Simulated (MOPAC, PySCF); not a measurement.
C$_{3}$H$_{9}$InO$_{3}$, SMILES `C[O][In]([O]C)[O]C`, neutral singlet in the gas phase. 

Z-matrix (Å, degrees):
```
In
O 1 1.9796
C 2 1.4024 1 124.21
H 3 1.1037 2 108.52 1 178.52
H 3 1.1064 4 107.25 2 122.56
H 3 1.1064 4 107.24 5 115.03
O 1 1.9797 2 120.01 3 179.70
C 7 1.4024 1 124.22 2 -0.59
H 8 1.1037 7 108.52 1 178.70
H 8 1.1063 9 107.25 7 122.55
H 8 1.1064 9 107.24 10 115.02
O 1 1.9797 2 120.04 3 -0.64
C 12 1.4025 1 124.16 2 179.83
H 13 1.1037 12 108.52 1 178.82
H 13 1.1063 14 107.25 12 122.54
H 13 1.1064 14 107.24 15 115.02
```
Charge 0, multiplicity 1.

All levels are single points at this geometry (CAM-B3LYP-D3(BJ)/def2-SVP); Pople sets use spherical d functions. Orbital energies aren't observables, and empty levels follow the basis.

| level | HOMO (eV) | LUMO (eV) | gap (eV) | dipole (D) | vertical IE, Delta-SCF (eV) |
|---|---|---|---|---|---|
| CAM-B3LYP-D3(BJ)/def2-TZVP in PySCF | -9.09 | -0.94 | 8.15 | 0.03 | 9.81 |
| PBE-D3(BJ)/def2-TZVP in PySCF | -6.06 | -2.81 | 3.25 | 0.02 | – |
| TPSSh-D3(BJ)/def2-TZVP in PySCF | -6.77 | -2.26 | 4.51 | 0.02 | 8.96 |
| B3LYP/6-311+G** (LANL2DZ on In) in PySCF | -7.43 | -2.16 | 5.27 | 0.03 | – |
| B3LYP/6-31G* (LANL2DZ on In) in PySCF | -6.98 | -1.59 | 5.39 | 0.02 | 8.97 |
| B3LYP/LANL2DZ in PySCF | -7.08 | -1.84 | 5.25 | 0.04 | – |
| M06-2X/6-31G* (LANL2DZ on In) in PySCF | -8.90 | -0.52 | 8.38 | 0.03 | – |
| PBE/6-31G* (LANL2DZ on In) in PySCF | -5.65 | -2.31 | 3.35 | 0.02 | – |
| PM3 in MOPAC | -10.60 | -1.93 | 8.67 | 0.01 | – |
